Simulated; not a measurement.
The numbers below are computed, except where a source is named.
Species: neutral flerovium. Configuration: [Rn] 5f14 6d10 7s2 7p2 (a chosen configuration; the ground configuration is not known). Code: a radial shooting solver on a logarithmic mesh with Libxc functionals. Model: non-relativistic Kohn-Sham, LDA (Slater exchange, Perdew-Wang correlation), spin-polarised, spherical densities, point nucleus; open shells are filled with parallel spins first (spin-orbit coupling, left out, can overturn this in heavy ions); relativity is left out, which matters for an element this heavy.

Unscreened Slater integrals over Kohn-Sham orbitals (cm^-1). They are taken over the spin-up orbitals.

| integral | value |
|---|---|
| F0(7p,7p) | 54760 |
| F2(7p,7p) | 29511 |
| F0(7p,7s) | 60353 |
| G1(7p,7s) | 39131 |
| F0(7p,6d) | 68489 |
| F2(7p,6d) | 19568 |
| G1(7p,6d) | 6233.8 |
| G3(7p,6d) | 5443.9 |
| F0(7p,6p) | 69749 |
| F2(7p,6p) | 15087 |
| G0(7p,6p) | 2136.1 |
| G2(7p,6p) | 2985.3 |
| F0(7s,7s) | 68603 |
| F0(7s,6d) | 82983 |
| G2(7s,6d) | 12187 |
| F0(7s,6p) | 85262 |
| G1(7s,6p) | 4939.5 |
| F0(6d,6d) | 132700 |
| F2(6d,6d) | 71136 |
| F4(6d,6d) | 48080 |
| F0(6d,6p) | 145940 |
| F2(6d,6p) | 76340 |
| G1(6d,6p) | 93439 |
| G3(6d,6p) | 58921 |
| F0(6p,6p) | 165060 |
| F2(6p,6p) | 90731 |

Derived for the open shells (J is the average intra-shell exchange parameter used in DFT+U). 7p: J = F2/5 = 5902 cm^-1.

Cost: the calculation behind this took 0.32 s on one thread (processor not recorded).
